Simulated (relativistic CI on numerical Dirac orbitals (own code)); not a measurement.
**Radial parameters of Mt⁴¹⁺**

Computed by Dirac-Coulomb-Breit CI, orbitals from a KLI potential per configuration, model QED (radiative potential, 1s self-energy scaled to tabulated hydrogen-like ionisation energies), unscaled Slater integrals (own radial code, finite nucleus).

Slater integrals F^k, G^k are unscaled and averaged over j, outside the closed core [Kr] 4d10 4f14; ζ comes from projecting the Hamiltonian with its Breit term on Σ l·s of the shell.

- 5s²5p⁵5d: ζ(5p) = 1.1569e+06, F^2(5p,5d) = 198040, G^1(5p,5d) = 242990, G^3(5p,5d) = 155810, ζ(5d) = 116060 cm⁻¹; <r>(5p) = 0.4955, <r^2>(5p) = 0.2758, <r>(5d) = 0.5342, <r^2>(5d) = 0.3213 (bohr units).
- 5s²5p⁵5f: ζ(5p) = 1.1582e+06, F^2(5p,5f) = 190500, G^2(5p,5f) = 176660, G^4(5p,5f) = 124340, ζ(5f) = 21920 cm⁻¹; <r>(5p) = 0.4956, <r^2>(5p) = 0.2758, <r>(5f) = 0.5543, <r^2>(5f) = 0.3486 (bohr units).
- 5s5p⁶5d: G^2(5s,5d) = 178460, ζ(5d) = 115930 cm⁻¹; <r>(5s) = 0.4515, <r^2>(5s) = 0.2277, <r>(5d) = 0.534, <r^2>(5d) = 0.3211 (bohr units).

Averages of the first 10 configurations, taken without configuration mixing, which lowers the lowest level and can move excited configurations by several eV; other configurations of the list can lie among them:

```csv
Configuration,Parity,States,Average energy above the lowest level (eV)
5s²5p⁶,even,1,0.1
5s²5p⁵5d,odd,60,252.3
5s²5p⁵5f,even,84,474.3
5s5p⁶5d,even,20,511.5
5s²5p⁵5g,odd,108,672.1
5s5p⁶5f,odd,28,734.1
5s²5p⁵6s,odd,12,549.8
5s5p⁶5g,even,36,931.9
5p⁶5d²,even,45,1027.5
5p⁵5d³,odd,720,1277.7
```

Timing: the calculation behind this needed 1.4 s of wall time on one thread of Arm Neoverse V1. The host was shared, so the time is rough.
